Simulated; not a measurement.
The numbers below are computed, except where a source is named.
Species: Es I. Configuration: [Rn] 5f11 7s2. Code: a radial shooting solver on a logarithmic mesh with Libxc functionals. Model: scalar-relativistic Kohn-Sham, PBEsol, spin-polarised, spherical densities, finite nucleus; open shells are filled with parallel spins first (spin-orbit coupling, left out, can overturn this in heavy ions); Fermi nuclear charge, rms radius 5.85 fm (estimated from 0.836 A^(1/3) + 0.57 fm).

Radial electron density D(r) = 4 pi r^2 rho(r):

```
   r/bohr * D(r) (the largest magnitude, 199, reaches the edge; | marks zero)
 0.001141 |          *
 0.001338 |            *
 0.001571 |              *
 0.001843 |                 *
 0.002163 |                    *
 0.002538 |                       *
 0.002979 |                           *
 0.003496 |                              *
 0.004102 |                                 *
 0.004853 |                                    *
 0.005695 |                                      *
 0.006683 |                                       *
 0.007842 |                                        *
 0.009203 |                                       *
   0.0108 |                                     *
  0.01267 |                                   *
  0.01487 |                                  *
  0.01745 |                                   *
  0.02065 |                                      *
  0.02423 |                                           *
  0.02843 |                                                *
  0.03337 |                                                     *
  0.03916 |                                                      *
  0.04595 |                                                   *
  0.05392 |                                               *
  0.06328 |                                           *
  0.07426 |                                            *
  0.08784 |                                                 *
   0.1031 |                                                     *
    0.121 |                                                   *
    0.142 |                                           *
   0.1666 |                                   *
   0.1955 |                                  *
   0.2294 |                                     *
   0.2692 |                                       *
   0.3159 |                                 *
   0.3737 |                       *
   0.4386 |               *
   0.5147 |             *
    0.604 |             *
   0.7088 |           *
   0.8318 |         *
   0.9761 |      *
    1.145 |    *
    1.344 |   *
     1.59 |  *
    1.866 | *
     2.19 |*
     2.57 |*
    3.016 *
    3.539 *
    4.153 *
    4.873 *
    5.719 *
    6.765 *
    7.939 *
    9.316 *
    10.93 *
    12.83 *
```

D(r) has 4 maxima, at r = 0.00736, 0.0379, 0.107, 0.259 bohr, and minima at 0.0154, 0.0669, 0.186 bohr, inside which lie 1.82, 10.71, 30.16 electrons.

Run time: the run behind this took 0.61 s (wall time) on one thread (processor not recorded).
